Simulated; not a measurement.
Species: Pa2+. Configuration: [Rn] 5f2 6d0.75 7p0.25 (fractional occupations, a model configuration). Method: scalar-relativistic Kohn-Sham, BLYP, spin-polarised, spherical densities, finite nucleus; open shells are filled with parallel spins first (spin-orbit coupling, left out, can overturn this in heavy ions); Fermi nuclear charge, rms radius 5.6995 fm; computed with a radial shooting solver on a logarithmic mesh with Libxc functionals.

Local quantities along the radius. ELF = 1/(1 + alpha^2) is the electron localisation function; alpha = (tau - tau_W)/tau_unif compares the Pauli kinetic energy density with that of the uniform gas (summed over spins). tau is taken from the large components.

```
   r/bohr * ELF (the largest magnitude, 0.999, reaches the edge; | marks zero)
 0.001453 |                                                      *
 0.002002 |                                                      *
 0.002757 |                                                      *
 0.003827 |                                                      *
  0.00527 |                                                      *
 0.007257 |                                                    *
 0.009994 |                                               *
  0.01387 |                              *
  0.01911 |                  *
  0.02631 |                         *
  0.03623 |                                      *
   0.0503 |                                    *
  0.06927 |                    *
  0.09539 |                          *
   0.1314 |                                      *
   0.1824 |                    *
   0.2511 |                          *
   0.3458 |                                      *
   0.4763 |                   *
   0.6611 |                            *
   0.9105 |                               *
    1.254 |                   *
    1.727 |                                 *
    2.397 |                          *
    3.301 |    *
    4.546 | *
     6.26 |*
     8.69 *
```

On this mesh the ELF has minima near r = 0.019, 0.081, 0.21, 0.56, 1.3 bohr, which separate the shells, and maxima near 0.043 (0.74), 0.13 (0.71), 0.35 (0.71), 0.78 (0.65), 2.0 (0.63).

Timing: the run behind this took 0.37 s of wall time on one thread of Intel Xeon Platinum 8375C. The host was shared, so the time is rough.
